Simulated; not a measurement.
The gradient vanishes at this geometry of C3H6O (drawn as CCC=O).

```xyz
10

C     -1.1436    -0.2401     0.1100
C      0.1247     0.5731    -0.0648
C      1.3790    -0.2612    -0.0796
O      2.4849     0.1850    -0.2065
H     -1.1325    -0.7953     1.0513
H     -2.0257     0.4017     0.1153
H     -1.2657    -0.9640    -0.6996
H      0.1109     1.1465    -0.9978
H      0.2425     1.3135     0.7335
H      1.2255    -1.3591     0.0380
```
Charge 0, spin multiplicity 1.

Problem. Is this stationary point a minimum or a saddle point for PBE0-D3(BJ)/def2-TZVP, restricted? Give the evidence from the Hessian.

Solution. First-order saddle, 89i cm⁻¹. Harmonic wavenumbers (cm⁻¹): 89i, 206, 292, 542, 648, 893 (the lowest ones). The lowest imaginary mode moves mainly H10. Stepping along it and relaxing lowers the energy by 0.030 eV: the bonds are kept (that point against this one: another conformation, C–C–C–O torsions 127° against 180°), and the point group is then C1 (minimum). The finite-difference Hessian keeps the D3 coordination weights fixed. Another start of this set ends 0.048 eV lower than the final point (same bonds; that end against this one: another conformation, C–C–C–O torsions 0° against 127°; Cs).
